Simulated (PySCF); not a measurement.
H₂Al, charge +1, singlet, at a GFN2-xTB geometry (such geometries of metal compounds can be far from the true shape); PySCF with TPSS/def2-TZVP.

Starting point, a job that works:

Here is a job for PySCF.
```python
from pyscf import gto, scf, dft

mol = gto.M(
    atom='''
Al    0.00000000    0.00000000    0.00000000
H    -0.00000000   -0.00000000   -1.52459625
H     0.00000000    0.00000000    1.52459625
''',
    basis='def2-tzvp',
    charge=1,
    verbose=4,
)

mf = dft.RKS(mol)
mf.xc = 'tpss'
mf.kernel()
```

It converges to -243.32646 Eh.

Edit:
```diff
 mf = dft.RKS(mol)
-mf.xc = 'tpss'
+mf.xc = 'tpss,lyp'
 mf.kernel()
```

Q: Predict the outcome of the edited job.

A: The correlation part of another functional was typed. The run ends without an error, but with the wrong result: -243.37191 Eh against -243.32646 Eh for the correct input (-28.52 kcal/mol). Signs: functional in use tpss,lyp in place of tpss.

Edit:
```diff
 mf = dft.RKS(mol)
-mf.xc = 'tpss'
+mf.xc = 'tpss,'
 mf.kernel()
```

Q: Predict the outcome of the edited job.

A: A comma was put behind the name, which keeps the exchange part alone. The run ends without an error, but with the wrong result: -242.84417 Eh against -243.32646 Eh for the correct input (302.6 kcal/mol). Signs: functional in use tpss, in place of tpss.
